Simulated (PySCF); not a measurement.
Species: In(NH2Me)F3, CH5F3InN.
Cartesian coordinates in Å at the PBE0-D3(BJ)/def2-SVP level; atoms count from 1:
```xyz
11
CH5F3InN angstrom
In    -0.3543   -0.6282   -1.5490
N     -0.1922   -0.4146    0.7134
C      0.4907    0.8594    0.9912
H      0.3270   -1.2031    1.1027
H     -1.1201   -0.4379    1.1389
H      0.5949    1.0545    2.0690
H      1.4836    0.8277    0.5224
H     -0.0818    1.6685    0.5179
F      1.5861   -0.6151   -1.8386
F     -1.2795    1.0846   -1.8004
F     -1.3564   -2.2813   -1.8365
```

Theory: PBE0-D3(BJ)/def2-SVP geometry optimisation, gas phase, def2 core potentials past Kr (PySCF 2.14.0).

Take the most abundant isotopes and a rigid rotor. 

Give the principal moments of inertia and the rotational constants in GHz.

Ia = 203.97, Ib = 325.59, Ic = 338.52 u·Å²; 505379 MHz·u·Å²/I gives 2478, 1552 and 1493 MHz, that is A = 2.4777, B = 1.5522, C = 1.4929 GHz.

What kind of rotor is it?

An asymmetric top: κ = (2 × 1552 − 2478 − 1493)/(2478 − 1493) = -0.88.

What does the inertial defect say?

Not planar: Δ = Ic − Ia − Ib = -191.04 u·Å². For a rigid frame Δ = −2 Σ m c², so Σ m c² = 95.52 u·Å² lies off the ab plane: 7.61 from hydrogen and 87.90 from heavier atoms. The atom farthest from that plane is 1.83 Å away.

Give the other two planar moments, Paa and Pbb, and the rms extents of the mass along the axes.

Paa = Σ m a² = (Ib + Ic − Ia)/2 = 230.07 and Pbb = Σ m b² = (Ia + Ic − Ib)/2 = 108.45 u·Å². With the mass M = 202.94 u, the rms extents √(P/M) along a, b and c are 1.06, 0.73, 0.69 Å.

Where do the levels up to J = 2 lie, in cm⁻¹?

Above 0(0,0):
J = 1: 1(0,1) 0.1016, 1(1,1) 0.1324, 1(1,0) 0.1344
J = 2: 2(0,2) 0.3046, 2(1,2) 0.3336, 2(1,1) 0.3395, 2(2,1) 0.4322, 2(2,0) 0.4323

Which lines would a microwave search look for?

The dipole components are |μa| = 5.16 D, |μb| = 0.01 D, |μc| = 3.52 D. Intensities carry the squares of the components, which stand as 1.00 : 0.00 : 0.46 (a : b : c). Some lines, for components of 0.1 D or more:

```csv
type,branch,"J(Ka,Kc)",MHz,lower level (cm⁻¹)
a,Q,"3(1,2) ← 3(1,3)",356,0.635
c,Q,"3(1,3) ← 3(0,3)",789,0.609
c,Q,"2(1,2) ← 2(0,2)",869,0.305
c,Q,"1(1,1) ← 1(0,1)",926,0.102
c,Q,"3(2,2) ← 3(1,2)",2689,0.647
c,Q,"2(2,1) ← 2(1,1)",2777,0.340
a,R,"1(0,1) ← 0(0,0)",3045,0.000
c,R,"1(1,0) ← 0(0,0)",4030,0.000
c,Q,"3(3,1) ← 3(2,1)",4764,0.737
a,R,"2(1,2) ← 1(1,1)",6031,0.132
a,R,"2(0,2) ← 1(0,1)",6087,0.102
a,R,"2(1,1) ← 1(1,0)",6150,0.134
c,R,"2(1,1) ← 1(0,1)",7134,0.102
c,R,"2(2,0) ← 1(1,0)",8929,0.134
c,R,"2(2,1) ← 1(1,1)",8985,0.132
a,R,"3(1,3) ← 2(1,2)",9045,0.334
a,R,"3(0,3) ← 2(0,2)",9124,0.305
a,R,"3(2,2) ← 2(2,1)",9135,0.432
a,R,"3(2,1) ← 2(2,0)",9146,0.432
a,R,"3(1,2) ← 2(1,1)",9222,0.340
c,R,"3(1,2) ← 2(0,2)",10269,0.305
c,R,"3(2,1) ← 2(1,1)",11926,0.340
c,R,"3(2,2) ← 2(1,2)",12090,0.334
c,R,"3(3,0) ← 2(2,0)",13910,0.432
c,R,"3(3,1) ← 2(2,1)",13913,0.432
```

Not checked by PBE0-D3(BJ)/def2-SVP frequencies. These are rigid-rotor constants of the computed structure; measured ground-state constants (B0) also hold zero-point vibration. A rigid rotor knows nothing of internal rotation, which can split or shift real lines. Quadrupole hyperfine structure (14N) is left out.

The PBE0-D3(BJ)/def2-SVP geometry optimisation behind this (11 atoms in its input) took 1.7 min of wall time on one thread of Arm Neoverse V2, with a peak memory of 0.49 GiB. The host was shared with other jobs, which can slow a run.
